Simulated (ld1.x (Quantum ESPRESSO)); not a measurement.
## Transferability test, TM potential for radium

ld1.x (Quantum ESPRESSO) 7.5 input, shortened:

```
&input
   title='Ra', zed=88., rel=1, dft='PZ', iswitch=3,
   config='[Rn] 6d0.5 7s1.5 7p0'
 /
 &inputp
   pseudotype=2, tm=.true., lloc=-2, rcloc=1.75,
   nlcc=.true.
 /
3
6S  1  0   2.00   0.00  2.30  2.30  0.0
6P  2  1   6.00   0.00  2.10  2.10  0.0
6D  3  2   0.50   0.00  4.20  4.20  0.0
 &test
   configts(1)='6s2 6p6 6d0.5 7s1.5 7p0'
 /
```

Occupied shells without a wave of their own: 7s. They enter only through the test configuration that unscreens the potential, and ld1.x also counts them in the model core charge.

Energies are relative to the spin-unpolarised reference configuration 6s2 6p6 6d0.5 7s1.5 7p0; without spin polarisation the order of configurations can differ from experiment. Spin-polarised rows fill each open shell by Hund’s rule, majority spin first. Not all tests gave a result: 2 of 9 tests not solved or not reliable. Left out of the table: 6s2 6p6 6d0 7s1 7p1 (solver errors, printed error -8.9 eV); 6s2 6p6 6d0 7s0 7p1 (solver errors, printed error -8.9 eV).

ld1.x takes every shell without a wave as core, so the model core holds the 7s electrons as well and exchange and correlation see them twice. This cancels in the reference configuration, but the file is broken for other ones, and its errors say nothing about a proper core correction.

| valence configuration | charge | ΔE all-electron (eV) | error AE − PS (meV) |
| --- | --- | --- | --- |
| 6s2 6p6 6d0 7s2 7p0 | 0 | -0.999 | +283 |
| 6s2 6p6 6d0 7s1 7p0 | +1 | 4.647 | -506 |
| 6s2 6p6 6d0 7s0 7p0 | +2 | 15.003 | -2431 |
| 6s2 6p6 6d1 7s1 7p0 | 0 | 1.010 | -299 |
| 6s2 6p5 6d0 7s2 7p0 | +1 | 19.966 | +637 |
| 6s2 6p6 6d0.5 7s1.5 7p0 (spin-polarised) | 0 | -0.081 | -16 |
| 6s2 6p6 6d0 7s1 7p0 (spin-polarised) | +1 | 4.510 | -550 |

These tests converged, but a pseudo level misses the all-electron one widely, so the file describes the atom poorly there or has found another state: 6s2 6p6 6d0 7s1 7p0: empty 7p by 3.3 eV; 6s2 6p6 6d0 7s0 7p0: empty 7p by 3.5 eV.

The potential misses its own reference levels by up to 0.6 eV.

Timing: the calculation behind this took 4.3 s of wall time on one thread (processor not recorded).
